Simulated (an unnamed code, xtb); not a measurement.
# Relative energy of two isomers of C4H6BBr

Structure a is `B/C=C/C=C/Br`, a singlet and structure b is `B/C(Br)=C/C=C`, a singlet. Both are isolated molecules in the gas phase, relaxed with PBE-D3(BJ)/def2-SVP; the shapes shown needn't be the lowest conformers.

a (Å):

```xyz
12

C    -0.3792   -0.5138    1.3354
C     0.3066   -0.4762    0.1448
C     1.3538   -1.3938   -0.2408
C     1.9903   -1.2970   -1.4364
B    -1.4805    0.5037    1.6643
Br    3.3570   -2.4590   -1.9850
H    -2.0877    0.4710    2.7192
H    -1.7524    1.3668    0.8452
H    -0.0961   -1.3149    2.0442
H     0.0460    0.3134   -0.5846
H     1.6355   -2.1925    0.4659
H     1.7492   -0.5203   -2.1792
```

b (Å):

```xyz
12

C    -0.6736    0.0648    0.0373
C     0.3845   -0.7496    0.3718
C     1.6750   -0.8526   -0.2661
C     2.6433   -1.7018    0.1613
B    -1.9944    0.0575    0.8212
Br   -0.5139    1.2611   -1.4612
H    -2.0772   -0.7060    1.7673
H    -2.9263    0.7749    0.5247
H     0.2059   -1.4035    1.2447
H     1.8540   -0.2002   -1.1373
H     2.4832   -2.3617    1.0300
H     3.6194   -1.7612   -0.3433
```

Energies in hartree; the thermal terms are from GFN2-xTB frequencies at re-optimised GFN2-xTB minima (ideal gas, soft modes damped towards free rotors, one conformer each, 298.15 K, 1 atm) and include the zero-point energy:

|  | a | b |
| --- | --- | --- |
| E, CCSD(T)/def2-SVP | −2752.483508 | −2752.485506 |
| E, MP2/def2-SVP | −2752.401347 | −2752.403061 |
| E, MP2/def2-TZVPP | −2753.088781 | −2753.091072 |
| zero-point energy | 0.084011 | 0.084133 |
| H(298 K) − E | 0.092697 | 0.092635 |
| G(298 K) − E | 0.051057 | 0.051476 |

Problem. Correct the CCSD(T) difference for the basis set by the MP2 change, then work out ΔE, ΔE₀, ΔH and ΔG for a → b in kcal/mol (1 Eh = 627.51 kcal/mol) and the equilibrium ratio [b]/[a].

Solution. 1. Differences b − a: CCSD(T) −0.001998, MP2 in the small set −0.001714, MP2 in the large set −0.002291 Eh.
2. ΔE = −0.001998 + (−0.002291 − (−0.001714)) = −0.002575 Eh = −1.62 kcal/mol.
3. ΔE₀ = ΔE + ΔZPE = −0.002575 + (+0.000122) Eh = −1.54 kcal/mol.
4. ΔH = ΔE + (−0.000062) Eh = −1.65 kcal/mol.
5. ΔG = ΔE + (+0.000419) Eh = −1.35 kcal/mol, so ΔS = (ΔH − ΔG)/T = −4.2 J/(mol K).
6. kT = 0.9442 mEh, so K = [b]/[a] = exp(−ΔG/kT) = exp(+2.28) ≈ 9.8.

Structure b is favoured at this temperature. An error of 1 kcal/mol in ΔG would change K by a factor of 5.4. HF/STO-3G gave ΔE the other sign. Mirror images and further conformers aren't counted.

As drawn, both hold the same kinds of bond in the same numbers.

Other levels gave ΔE = −0.2 (GFN2-xTB); +1.2 (HF/STO-3G, GFN2-xTB geometries); −1.0 (r2SCAN-D4/def2-SVP, GFN2-xTB geometries); −0.6 (PBE-D3(BJ)/def2-SVP); −0.6 (HF/def2-SVP); −1.1 (MP2/def2-SVP); −1.3 (CCSD(T)/def2-SVP) kcal/mol. The correlated steps freeze 14 core orbitals; the filled d shell of Br is correlated, in a basis made for valence electrons. Programs: unnamed code, xtb 6.7.1.

Wall time of the runs with 12 atoms in the input: unnamed code (10 runs), 0.22 to 16 s each. They ran on 2 threads of Intel Xeon 6975P-C (Granite Rapids). The times give a sense of scale. The hosts were shared, so the times are rough. The unnamed code was a development build.
